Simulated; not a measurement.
Results of a calculation; reference values are marked as such.
Task: U55+, 37 electrons, occupied as [Kr] 4d1. Level of theory: non-relativistic Kohn-Sham, TPSS, spin-polarised, spherical densities, point nucleus; open shells are filled with parallel spins first (spin-orbit coupling, left out, can overturn this in heavy ions); meta-GGA in the generalised Kohn-Sham scheme; relativity is left out, which matters for an element this heavy (a radial shooting solver on a logarithmic mesh with Libxc functionals). Some entries of the table are withheld. Estimate them.

| orbital | occ. | eigenvalue (eV) | r(max) (bohr) |
|---|---|---|---|
| 1s down | 1 | -103506.7 | 0.01091 |
| 1s up | 1 | -103506.7 | 0.01091 |
| 2s up | 1 | -20412.45 | 0.05900 |
| 2s down | 1 | -20410.68 | 0.05899 |
| 2p up | 3 | -19848.04 | 0.04568 |
| 2p down | 3 | -19846.72 | 0.04568 |
| 3s up | 1 | -7236.601 | 0.1580 |
| 3s down | 1 | -7235.890 | 0.1580 |
| 3p up | 3 | -6971.925 | 0.1480 |
| 3p down | 3 | -6971.120 | 0.1480 |
| 3d up | 5 | -6490.126 | 0.1153 |
| 3d down | 5 | -6488.669 | 0.1153 |
| 4s up | 1 | -3549.402 | 0.3240 |
| 4s down | 1 | -3545.029 | 0.3240 |
| 4p up | 3 | (1) | 0.3183 |
| 4p down | 3 | (2) | 0.3183 |
| 4d up | 1 | -3214.321 | 0.3004 |
| 4d down | 0 | -3209.731 | 0.3004 |
| 5s up | 0 | -2100.931 | 0.5631 |
| 5s down | 0 | -2099.232 | 0.5633 |
| 5p up | 0 | (3) | (4) |
| 5p down | 0 | (5) | (6) |

Result: 
(1) 4p up eigenvalue (eV): -3427.824
(2) 4p down eigenvalue (eV): -3423.365
(3) 5p up eigenvalue (eV): -2040.284
(4) 5p up r(max) (bohr): 0.5626
(5) 5p down eigenvalue (eV): -2038.591
(6) 5p down r(max) (bohr): 0.5629

Cost: the calculation behind this took 0.15 s of wall time on one thread (processor not recorded).
